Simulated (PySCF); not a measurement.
# Structure and norm of the vector part βᵢ = ⅓ Σⱼ (βᵢⱼⱼ + βⱼᵢⱼ + βⱼⱼᵢ) of the static first hyperpolarisability

Computed, not measured: quadratic response CAM-B3LYP/def2-TZVPD first hyperpolarisability, Taylor convention, gas phase (PySCF 2.14.0). Geometry: PBE0-D3(BJ)/def2-TZVP.

Each molecule in one low-energy conformer.

(1) How does the norm of the vector part βᵢ = ⅓ Σⱼ (βᵢⱼⱼ + βⱼᵢⱼ + βⱼⱼᵢ) of the static first hyperpolarisability change along this series?
- OB(O)C1CC1 (H on C replaced by B(OH)2)
- N#CCC1CC1 (H on C replaced by CH2CN)
- O=C(O)C1CC1 (H on C replaced by COOH)
- ClCC1CC1 (H on C replaced by CH2Cl)
- NC(=O)C1CC1 (H on C replaced by CONH2)
- COC1CC1 (H on C replaced by OCH3)
- OCC1CC1 (H on C replaced by CH2OH)

Results:

(1) 
| molecule | static β vector norm (au) | static β HRS (au) | S1 (eV) |
| --- | --- | --- | --- |
| OB(O)C1CC1 | 11 | 23 | 7.47 |
| N#CCC1CC1 | 24 | 13 | 7.72 |
| O=C(O)C1CC1 | 72 | 45 | 6.05 |
| ClCC1CC1 | 86 | 37 | 7.22 |
| NC(=O)C1CC1 | 53 | 39 | 5.88 |
| COC1CC1 | 97 | 38 | 6.85 |
| OCC1CC1 | 56 | 21 | 6.88 |

The norm of the vector part βᵢ = ⅓ Σⱼ (βᵢⱼⱼ + βⱼᵢⱼ + βⱼⱼᵢ) of the static first hyperpolarisability is lowest for OB(O)C1CC1 and highest for COC1CC1.

Timing: 7 timed runs behind this (inputs of 12 to 13 atoms) needed 27 to 54 s of wall time each (median 41 s), on one thread of various AMD EPYC, Arm Neoverse and Intel Xeon processors. The hosts were shared with other jobs.
